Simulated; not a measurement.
`OB[NH][GaH2]` + `CCN` → `C[CH](N)[GaH2]` + `NBO`  (formal exchange of groups at a Ga–N bond)

Isolated molecules relaxed with PBE0-D4/def2-TZVP; ΔE leaves out vibrations. CBS: MP2 limit from def2 TZ/QZ plus the TZ coupled-cluster correction, frozen cores. This one scheme is used for every species. DFT in def2-TZVPP. For Ga outer-core shells are correlated without core-valence functions, which leaves a few kJ/mol of doubt a bond. Scalar relativity is left out up to krypton. One conformer a species, not always the lowest. Close contacts that the SMILES don't draw, and that count in the energies: Ga···O 2.21 Å in `OB[NH][GaH2]`; Ga···N 2.54 Å in `C[CH](N)[GaH2]`.

`OB[NH][GaH2]`:

```xyz
9

O    -0.948    0.616   -0.484
B    -0.079    1.008    0.570
N     0.829   -0.007    0.761
Ga    0.240   -1.249   -0.574
H    -1.655    1.193   -0.769
H    -0.215    2.064    1.116
H     1.566   -0.009    1.441
H    -0.722   -2.395   -0.108
H     0.982   -1.220   -1.953
```

`CCN`:

```xyz
10

C    -0.209    1.043    0.138
C    -0.456   -0.457    0.090
N     0.686   -1.274   -0.287
H    -1.112    1.589    0.428
H     0.109    1.418   -0.839
H     0.576    1.287    0.860
H    -1.267   -0.674   -0.612
H    -0.806   -0.804    1.067
H     1.453   -1.125    0.359
H     1.025   -1.004   -1.203
```

`C[CH](N)[GaH2]`:

```xyz
12

C    -0.616   -0.882    1.105
C     0.087    0.290    0.467
N     1.355   -0.153   -0.146
Ga   -0.614    1.048   -1.216
H    -1.531   -0.555    1.606
H     0.027   -1.375    1.843
H    -0.905   -1.630    0.360
H     0.340    1.039    1.219
H     1.971    0.586   -0.458
H     1.255   -0.868   -0.856
H    -0.141    2.476   -1.680
H    -1.228    0.024   -2.246
```

`NBO`:

Cartesian coordinates in Å:
```
N -0.972 0.117 0.429
B 0.193 0.020 -0.336
O 1.366 -0.318 0.289
H -0.985 -0.051 1.420
H -1.861 0.360 0.034
H 0.152 0.231 -1.519
H 2.106 -0.360 -0.317
```

```csv
level,ΔE (kJ/mol)
r2SCAN0-D4,72.0
CCSD/def2-SVP,86.2
```

Question: What does CCSD(T)/CBS give? (Estimate.)

Answer: Computed: +69.1 kJ/mol. The listed levels differ from it by 2.9, 17.1 kJ/mol.

Largest T1 diagnostic among the species: 0.014.

At CCSD(T), def2-SVP lies +14.6 kJ/mol from the extrapolated value and def2-TZVPP +7.8 kJ/mol. Leaving LDA and LC-ωPBE aside and taking each functional with its dispersion term where it has one, the values, not all of them listed here, spread over 26.3 kJ/mol, from revPBE-D4 to BHLYP-D4. From r2SCAN to r2SCAN0 (25 % exact exchange), in def2-TZVPP and without D4, ΔE moves by +7.8 kJ/mol.

CCSD(T)/CBS has its own doubt, a few kJ/mol and more with outer-core shells, so smaller differences from it don't rank the levels.

Wall-clock times of runs on species here (7 to 12 atoms): revPBE-D4/def2-TZVPP single point (4 runs), 0.9 to 3.7 s each on 2 threads; BHLYP-D4/def2-TZVPP single point (4 runs), 1.1 to 5.5 s each on 2 threads; LC-wPBE/def2-TZVPP single point (3 runs), 1.6 to 4.5 s each on 2 threads; CCSD(T)/def2-SVP single point (4 runs), 1.2 to 13 s each on 2 threads; CCSD(T)/def2-TZVPP single point (4 runs), 11 s to 2.2 min each on 2 threads, plus one NVIDIA H100 GPU for one of the runs; PBE0-D4/def2-TZVP vibrational analysis (4 runs), 47 s to 2.4 min each on 2 threads, plus one NVIDIA H100 GPU for one of the runs. They ran on AMD EPYC 7R13 or Arm Neoverse V2 (where recorded). Some hosts and some GPUs were shared with other jobs. The program was a development build.
